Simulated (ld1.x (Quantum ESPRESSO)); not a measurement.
Pseudopotential generation for protactinium: ultrasoft, PBE, scalar-relativistic.

- Element: protactinium (Pa)
- Generator: ld1.x (Quantum ESPRESSO) 7.5
- Type: ultrasoft
- Functional: PBE
- Relativity: scalar-relativistic
- Frozen core: [Xe] 4f14 5d10 6s2
- Valence charge: 11
- Reference configuration: 5f2 6p6 6d1 7s2 7p0
- Partial waves: 7s (bound): rcut 1.90, rcutus 1.95 bohr; 7s channel at 1.85 Ry: rcut 1.90, rcutus 1.95 bohr; 6p (bound): rcut 2.40, rcutus 2.60 bohr; 7p (bound, empty): rcut 2.40, rcutus 2.60 bohr; 6d (bound): rcut 2.25, rcutus 2.75 bohr; 6d channel at 0.75 Ry: rcut 2.25, rcutus 2.75 bohr; 5f (bound): rcut 1.45, rcutus 1.55 bohr; 5f channel at 0.25 Ry: rcut 1.45, rcutus 1.55 bohr
- Local potential: all-electron potential smoothed inside 1.20 bohr (lloc = -2)
- Core correction: a·sin(br)/r model core inside 1.10 bohr
- Augmentation charge: built from norm-conserving waves at rcut, not smoothed further

All-electron outer shells of the reference configuration (PBE, scalar-relativistic, ld1.x):

```json
{"shell": "5d", "level (eV)": "-93.11", "outermost node (bohr)": "0.43", "outermost maximum (bohr)": "0.82"}
{"shell": "6s", "level (eV)": "-45.67", "outermost node (bohr)": "0.80", "outermost maximum (bohr)": "1.39"}
{"shell": "6p", "level (eV)": "-22.40", "outermost node (bohr)": "0.91", "outermost maximum (bohr)": "1.65"}
{"shell": "7s", "level (eV)": "-4.16", "outermost node (bohr)": "1.79", "outermost maximum (bohr)": "3.54"}
{"shell": "6d", "level (eV)": "-2.37", "outermost node (bohr)": "1.10", "outermost maximum (bohr)": "2.46"}
{"shell": "5f", "level (eV)": "-2.35", "outermost node (bohr)": "0.45", "outermost maximum (bohr)": "1.11"}
{"shell": "7p", "level (eV)": "-1.16", "outermost node (bohr)": "2.27", "outermost maximum (bohr)": "5.02"}
```

Task: Does the generator finish with these settings?

Result: No. ld1.x (Quantum ESPRESSO) 7.5 stopped with "chargeps: negative rho": the pseudo-density turned negative during the self-consistent test, most likely because a state had been found with a wrong node count and its wave set to zero before. Before that it printed "Warning: n=1, l=0 expected 0 nodes, found 1".

The run behind this lasted 0.72 s of wall time on one thread (processor not recorded).
